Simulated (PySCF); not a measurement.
## Two-component Hartree-Fock for Pu⁵⁷⁺ (plutonium, charge +57)

Start: [Kr] 4d1; 4d5/2 filled at m_j = +5/2. Calculated with PySCF 2.14 in an uncontracted even-tempered set (16 s from 9.6 bohr⁻², ratio 2.8; 14 p from 12 bohr⁻², ratio 2.8; 9 d from 12 bohr⁻², ratio 2.8; 3 f from 44 bohr⁻², ratio 3): generalised Hartree-Fock with the X2C-1e Hamiltonian and a Gaussian nucleus; one run each with spin-orbit coupling (SO) screened by Boettger's factors, then bare. This is a chosen level, not necessarily the ground level.

```tsv
spinor shell	electrons	ε, screened SO (eV)	ε, bare SO (eV)	weight of nominal j (bare SO)	rms radius, bare SO (bohr)
1s1/2	2	-125736.1	-125731.2	1.000	0.0148
2s1/2	2	-26495.2	-26493.6	1.000	0.0598
2p1/2	2	-25664.7	-25757.8	1.000	0.0498
3s1/2	2	-9100.3	-9099.8	1.000	0.151
3p1/2	2	-8734.3	-8756.2	1.000	0.143
3p3/2	4	-7697.5	-7691.9	1.000	0.162
3d3/2	4	-7140.9	-7156.6	1.000	0.139
3d5/2	6	-6933.3	-6923.6	1.000	0.144
4s1/2	2	-4253.3	-4253.2	1.000	0.317
4p1/2	2	-4090.8	-4098.0	1.000	0.308
4p3/2	4	-3751.3	-3749.4	1.000	0.337
4d5/2	1	-3457.1	-3453.9	1.000	0.327
```

(1) Where does 2p3/2 lie, and what is the 2p spin-orbit splitting (bare SO)?

```
   quantity   screened SO       bare SO
E (hartree)  -27067.54569  -27072.70040
        M_J           5/2           5/2
       ⟨J²⟩         8.751         8.750
       ⟨L²⟩         6.243         6.257
       ⟨S²⟩         0.993         1.007
```

Each row is a mean over spinors that exchange with the open shell spreads.

Breit and QED terms are absent; they matter most for the inner s and p1/2 levels.

Densities and radii are taken from the X2C orbitals without a picture-change correction, which distorts them close to the nucleus.

Results:

(1) At -21375.3 eV, 4382.5 eV above 2p1/2.
